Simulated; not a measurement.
Ar2+, configuration [Ne] 3s2 3p3 4f1 (not the ground configuration). Calculated with a radial shooting solver on a logarithmic mesh with Libxc functionals: scalar-relativistic Kohn-Sham, Wu-Cohen GGA, spin-unpolarised, spherical densities, point nucleus.

Radial electron density D(r) = 4 pi r^2 rho(r):

| r (bohr) | D(r) (e/bohr) |
|---|---|
| 0.004215 | 0.7752 |
| 0.005578 | 1.286 |
| 0.00738 | 2.099 |
| 0.009764 | 3.356 |
| 0.01292 | 5.220 |
| 0.01709 | 7.829 |
| 0.02262 | 11.19 |
| 0.02993 | 15.02 |
| 0.0396 | 18.59 |
| 0.05239 | 20.74 |
| 0.06932 | 20.43 |
| 0.09172 | 17.81 |
| 0.1204 | 15.03 |
| 0.1593 | 14.84 |
| 0.2108 | 18.03 |
| 0.2789 | 20.95 |
| 0.369 | 18.77 |
| 0.4882 | 11.76 |
| 0.646 | 5.650 |
| 0.8547 | 4.130 |
| 1.131 | 4.579 |
| 1.496 | 3.488 |
| 1.98 | 1.466 |
| 2.62 | 0.3535 |
| 3.438 | 0.1468 |
| 4.549 | 0.1962 |
| 6.019 | 0.1991 |
| 7.964 | 0.08869 |
| 10.54 | 0.01549 |
| 13.94 | 0.0007963 |

D(r) has 4 maxima, at r = 0.0586, 0.293, 1.12, 5.30 bohr, and minima at 0.141, 0.828, 3.44 bohr, inside which lie 2.17, 10.41, 15.09 electrons.

Time and hardware: the calculation behind this took 0.07 s on one thread of Arm Neoverse V2. The host was shared with other jobs.
